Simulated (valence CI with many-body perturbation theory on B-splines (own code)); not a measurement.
Results of a calculation; reference values are marked as such.
# Fr¹⁶⁺: magnetic and hyperfine properties of the levels

Level of theory: configuration interaction combined with many-body perturbation theory (CI+MBPT): three valence electrons over a frozen Dirac-Fock core [Xe] 4f14, a basis of 9 s, 9 p, 10 d, 8 f, 5 g, 3 h, 1 i functions for each j, with the one-electron correlation potential Σ1 (screened to all orders), the two-electron term Σ2, the three-electron term Σ3, Breit, model QED; selected single and double excitations, second order for the rest (own B-spline code, finite nucleus).

No measured levels were compared; by estimate terms of the open shell hold to 2 to 4 % of their energy, and close levels can change places. The list stops below the first excitations out of the core. Only levels of the ground parity were solved; by the run's estimate the other parity begins above the list, which can be wrong where configurations are misplaced.

A/g_I is the dipole constant over the nuclear g factor μ/I (μ in nuclear magnetons, uniformly magnetised nucleus), B/Q the quadrupole constant per barn. Both hold the static response of the core; the bare values leave it out. Large factors of s and p1/2 electrons are usually good to 5 to 10 %; those of open d and f shells near neutrality can be off by tens of per cent, and small factors of p3/2, d and f electrons come from cancelling terms and can be off by a factor of two or in sign, in half-filled shells by more. B is blank for J = 1/2, where it vanishes, and for nearly pure S terms. Energies count from the lowest level.

Levels are named by their leading jj configuration (3d3/2^4 stands for four electrons in 3d with j = 3/2), which in mixed levels can hold well under half, so a name can repeat and another be missing. Letters in brackets count levels of one name in rising energy.

| Level | E (cm⁻¹) | g | A/g_I (MHz) | A/g_I bare | B/Q (MHz/b) | B/Q bare |
| --- | --- | --- | --- | --- | --- | --- |
| (5d3/2^3) J=3/2 | 0.0 | 0.650 | 9230 | 8080 | -5250 | -4740 |
| (5d3/2^2 5d5/2) J=5/2 [a] | 40707 | 1.050 | 4270 | 4530 | -2970 | -2730 |
| (5d3/2^2 5d5/2) J=3/2 | 50816 | 1.241 | 2510 | 3580 | -1590 | -1430 |
| (5d3/2^2 5d5/2) J=7/2 | 54822 | 1.079 | 4320 | 4770 | 1180 | 948 |
| (5d3/2^2 5d5/2) J=9/2 | 57190 | 1.068 | 4610 | 5050 | 5560 | 4810 |
| (5d3/2^2 5d5/2) J=1/2 | 57940 | 1.906 | -7070 | -3890 |  |  |
| (5d3/2^2 5d5/2) J=5/2 [b] | 86070 | 1.376 | 838 | 2390 | 7720 | 6800 |
| (5d3/2 5d5/2^2) J=7/2 [a] | 96397 | 1.080 | 3560 | 3870 | 134 | 119 |
| (5d3/2 5d5/2^2) J=9/2 | 102010 | 1.141 | 3240 | 3840 | 1880 | 1580 |
| (5d3/2 5d5/2^2) J=3/2 [a] | 109070 | 1.146 | 3540 | 4250 | -5680 | -5070 |
| (5d3/2 5d5/2^2) J=1/2 | 112900 | 1.428 | -2690 | -1500 |  |  |
| (5d3/2 5d5/2^2) J=11/2 | 116800 | 1.090 | 3920 | 4350 | 12100 | 10800 |
| (5d3/2 5d5/2^2) J=5/2 [a] | 118430 | 1.186 | 1300 | 1820 | 8350 | 7480 |
| (5d3/2 5d5/2^2) J=5/2 [b] | 126380 | 1.107 | 4020 | 4570 | -2700 | -2430 |
| (5d3/2 5d5/2^2) J=7/2 [b] | 129870 | 1.108 | 3910 | 4450 | 2690 | 2460 |
| (5d3/2 5d5/2^2) J=3/2 [b] | 152760 | 1.034 | 5630 | 6050 | 5390 | 4830 |
| (5d5/2^3) J=9/2 | 156390 | 1.141 | 2680 | 3180 | 1560 | 1430 |
| (5d5/2^3) J=3/2 | 179410 | 0.988 | 4550 | 4500 | 2830 | 2550 |
| (5d5/2^3) J=5/2 | 193330 | 1.160 | 2580 | 3180 | 1580 | 1440 |

Cost: the calculation behind this took 82 s (wall time) on one thread of Arm Neoverse V2. The host was shared, so the time is rough.
